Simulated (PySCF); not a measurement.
Isomers of C2H5B. All species are isolated molecules in the gas phase. One relaxed conformer stands for each flexible species; it need not be the lowest. Strings in code marks are SMILES.

The S1–T1 gap (TDA) from two functionals at the same geometries (B3LYP-D3(BJ)/def2-TZVP), both in PySCF: PBE-D3(BJ)/def2-TZVP and B3LYP-D3(BJ)/def2-TZVP. B3LYP has the VWN-RPA correlation part, as in Gaussian. Excitations are Tamm–Dancoff values on a coarser integration grid. The basis has no diffuse functions, so Rydberg states are missing or too high.

| species | B3LYP-D3(BJ)/def2-TZVP (eV) |
|---|---|
| `B=CC` | 0.41 |
| `BC=C` | 1.65 |
| `B1CC1` | 0.62 |

What does PBE-D3(BJ)/def2-TZVP give for each?


- `B=CC`: 0.48
- `BC=C`: 1.14
- `B1CC1`: 0.70
Over these rows, drawn at random from the members with no instability flagged (it was tested for open shells, ions and some series alone), PBE minus B3LYP-D3(BJ): mean -0.12 eV, from -0.51 eV to +0.08 eV.
